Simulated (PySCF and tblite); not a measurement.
Values are calculated unless marked as measured or tabulated.
3 regioisomers of C4H10OSi:

| isomer | SMILES |
| --- | --- |
| A | [OH:1][C@@H:2]1[CH2:3][CH2:4][CH2:5][SiH2:6]1 |
| B | [OH:1][C@@H:2]1[CH2:3][CH2:4][SiH2:5][CH2:6]1 |
| C | [OH:1][SiH:2]1[CH2:3][CH2:4][CH2:5][CH2:6]1 |

Each isomer is a Boltzmann average at 298.15 K over at most 6 conformers: GFN2-xTB geometries, energies B3LYP/def2-SVP (IEF-PCM, cyclohexane) (D3(BJ) added where defined), GIAO shieldings WP04/pcSseg-1 (IEF-PCM, cyclohexane), GFN2-xTB thermal terms. Programs: PySCF with density fitting and tblite.

Q: What shifts does each isomer give (ppm; of two unlike H on one atom, a is the less shielded)?

A: 
A: ¹H (against TMS): 4.05 (H2, 1H), 1.89 (H3a, 1H), 1.83 (H4a, 1H), 1.78 (H4b, 1H), 1.41 (H3b, 1H), 1.03 (H5a, 1H), 0.66 (H5b, 1H). ¹³C (against TMS): 71.7 (C2), 43.5 (C3), 30.3 (C4), 12.2 (C5). ²⁹Si (against TMS): -25.1 (Si6).

B: ¹H (against TMS): 4.47 (H2, 1H), 1.96 (H3a, 1H), 1.43 (H3b, 1H), 1.09 (H4a, 1H), 0.90 (H6a, 1H), 0.79 (H6b, 1H), 0.76 (H4b, 1H). ¹³C (against TMS): 81.5 (C2), 39.8 (C3), 22.2 (C6), 8.0 (C4). ²⁹Si (against TMS): -30.5 (Si5).

C: ¹H (against TMS): 1.59 (H4a/H5a, 2H), 1.41 (H4b/H5b, 2H), 0.62 (H3b/H6b, 2H), 0.62 (H3a/H6a, 2H). ¹³C (against TMS): 32.2 (C4/C5), 17.0 (C3/C6). ²⁹Si (against TMS): 3.0 (Si2). H not on carbon is left out.

H on N, O and S are left out: they exchange, and hydrogen bonds move them by several ppm. Unscaled ²⁹Si shifts at such levels can be off by tens of ppm; differences between conformers or isomers are more reliable. Shifts are unscaled: against experiment ¹³C can be off by 15 ppm or more and ¹H by 0.8 ppm.

Timing: the run behind this (16 atoms in its input) needed 6.4 min of wall time on one thread of Intel Xeon Platinum 8488C, with a peak memory of 0.9 GiB. The host was shared, so the time is rough.
